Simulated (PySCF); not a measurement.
Bonds (- single, = double, # triple, : aromatic): C1-C2, C2-C3, C3-C4, C4-C5, C5-C6, C6-C7, C6-C8, C8-C2. C1 carries H9, H10, H11; C2 carries H12; C3 carries H13, H14; C4 carries H15, H16; C5 carries H17, H18; C6 carries H19; C7 carries H20, H21, H22; C8 carries H23, H24. Stereochemistry as in C[C@@H]1CCC[C@@H](C)C1. H14, H17 are cis to C1 on the ring; H13, H18 are trans to C1 on the ring.

Geometry: PBE0-D3(BJ)/def2-SVP; GIAO shifts from PySCF, gas phase, non-relativistic, averaged over equivalent atoms.

At PBE/pcSseg-1 (216 basis functions, 62 s wall time on 1 thread of an Arm Neoverse V1, shared host):
```tsv
atoms	δ (ppm)
C8	45.2
C3/C5	38.0
C2/C6	31.3
C4	24.5
C1/C7	22.8
H12/H19	1.68
H13/H17	1.53
H15/H16	1.53
H23/H24	1.25
H14/H18	1.09
H9/H10/H11/H20/H21/H22	0.95
```

Shifts are taken against calculated references (same method and geometry level): 13C (σ = 180.03 ppm) and 1H (σ = 31.20 ppm) vs TMS.

Predict the values at PBE0/pcSseg-1 on the same geometry.

## Answers


```tsv
atoms	δ at PBE0/pcSseg-1	change
C8	42.6	-2.6
C3/C5	35.6	-2.4
C2/C6	28.7	-2.6
C4	22.8	-1.7
C1/C7	22.2	-0.6
H12/H19	1.51	-0.17
H13/H17	1.42	-0.11
H15/H16	1.41	-0.12
H23/H24	1.13	-0.12
H14/H18	1.01	-0.08
H9/H10/H11/H20/H21/H22	0.94	-0.01
```

Shifts are taken against calculated references (same method and geometry level): TMS for 13C (184.41 ppm) and 1H (31.27 ppm).

The largest change is at C8 (sp3 CH2 in a ring). Cost: 216 basis functions, 51 s wall time on 1 thread of an Arm Neoverse V1, shared host. The order of the carbon signals is the same at both levels.
